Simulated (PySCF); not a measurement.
From one molecule to another.

First species: C₃H₁₂OSi₂.
SMILES: `C[SiH2][C@@H](C)O[SiH3]`

Second species: C₃H₁₂OSi₂.
SMILES: `CCC[SiH2]O[SiH3]`

Levels: CAM-B3LYP/def2-SVPD for dipole moment, HOMO energy, LUMO energy, HOMO–LUMO gap, static isotropic polarisability and electronic spatial extent ⟨r²⟩ about the centre of nuclear charge; TDDFT CAM-B3LYP/def2-SVPD for lowest singlet excitation; TDA CAM-B3LYP/def2-SVPD for lowest triplet excitation (Tamm–Dancoff); GFN2-xTB for rotational constant A and rotational constant C. Geometries: GFN2-xTB. Each species is one conformer at its optimised geometry, gas phase, non-relativistic unless stated. Electronic properties by PySCF.

The conformers computed, where there is a choice (atom-mapped SMILES and torsion angles):
- `[CH3:1][SiH2:2][C@@H:3]([CH3:4])[O:5][SiH3:6]`: C1–Si2–C3–C4 178°, Si2–C3–O5–Si6 177°
- `[CH3:1][CH2:2][CH2:3][SiH2:4][O:5][SiH3:6]`: C1–C2–C3–Si4 -64°, C2–C3–Si4–O5 -167°, C3–Si4–O5–Si6 -23°

| property | column X | column Y |
| --- | --- | --- |
| dipole moment | 1.03 D | 0.97 D |
| HOMO energy | -9.34 eV | -9.09 eV |
| LUMO energy | 0.93 eV | 1.10 eV |
| HOMO–LUMO gap | 10.27 eV | 10.19 eV |
| lowest singlet excitation | 7.13 eV | 7.13 eV |
| lowest triplet excitation (Tamm–Dancoff) | 6.86 eV | 6.87 eV |
| static isotropic polarisability | 90.2 au | 93.1 au |
| electronic spatial extent ⟨r²⟩ about the centre of nuclear charge | 1508 bohr² | 1238 bohr² |
| rotational constant A | 6.763 GHz | 3.362 GHz |
| rotational constant C | 0.793 GHz | 0.999 GHz |

**Question.** Which column belongs to which species?

**Answer.** Column X is the second species and column Y the first. The first has 18 atoms and 66 electrons, the second 18 and 66.

**Question.** How does each property change from the first species to the second?

**Answer.** dipole moment +0.06 D; HOMO energy -0.25 eV; LUMO energy -0.17 eV; HOMO–LUMO gap +0.08 eV; lowest singlet excitation 0.00 eV; lowest triplet excitation (Tamm–Dancoff) -0.01 eV; static isotropic polarisability -2.9 au; electronic spatial extent ⟨r²⟩ about the centre of nuclear charge +270 bohr²; rotational constant A +3.401 GHz; rotational constant C -0.206 GHz.

On the first: The polarisability is 13.79 Å³ as a volume (1 au = 0.148185 Å³), or 1.41 au for each of the 66 electrons. S1 lies 3.06 eV below the HOMO–LUMO gap; its leading configuration is HOMO→LUMO, weight 0.87.

On the second: The polarisability is 13.37 Å³ as a volume (1 au = 0.148185 Å³), or 1.37 au for each of the 66 electrons. The 8 singlets span 7.13 to 8.53 eV, and their oscillator strengths add up to 0.21.

Timing: of two timed runs behind this (TDDFT CAM-B3LYP/def2-SVPD; inputs of 18 atoms), the shorter took 37 s of wall time and the longer 51 s, on one thread of Arm Neoverse V2 (where recorded). Some hosts were shared with other jobs, which can slow a run.
